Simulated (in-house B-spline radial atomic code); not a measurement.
Removing one electron from Lv¹¹²⁺

Closed shell [He] 2s2. Computed with a B-spline radial code for spherical atoms: Koopmans values of Dirac-Hartree-Fock plus a diagonal self-energy, in second order or with its direct term screened (direct RPA, with the hole-particle interaction, or full time-dependent Hartree-Fock), linearised in energy; no-pair Dirac-Coulomb Hamiltonian, finite nucleus. Shifts add to the Koopmans value (the ΔSCF shift is orbital relaxation alone); the final value takes TDHF screening with Breit and QED.

The configuration is carried over from the isoelectronic series.

Command:
```bash
python run_mb.py task.json out
```
Settings (nuclear radius in fm, box in bohr, cutoff in hartree):
```
basis_form          2
Z                   116
core_configuration  [He] 2s2
rms_radius          6.12259
mass_number         293
speed_of_light      137.036
box_radius          1.457
lmax                7
intervals           54
virtual_cutoff      53824.0
```

Cost of the run: 1.2 s on 1 thread of Arm Neoverse N1, on a shared host.

Energies in eV:

```
subshell  Koopmans  ΔSCF shift  second order  direct RPA  hole-particle  TDHF  Breit + QED  final
   2s1/2  60363.01      -0.675             ?           ?              ?     ?            ?      ?
```

Problem. What does the self-energy do to 2s1/2?

Solution. It shifts the removal energy by 7.608 eV in second order, 6.829 with direct RPA, 7.805 with the hole-particle term and 6.980 with TDHF screening (quasi-particle weight 0.995); Breit and QED add -240.717 eV. The final value is 60129.27 eV.
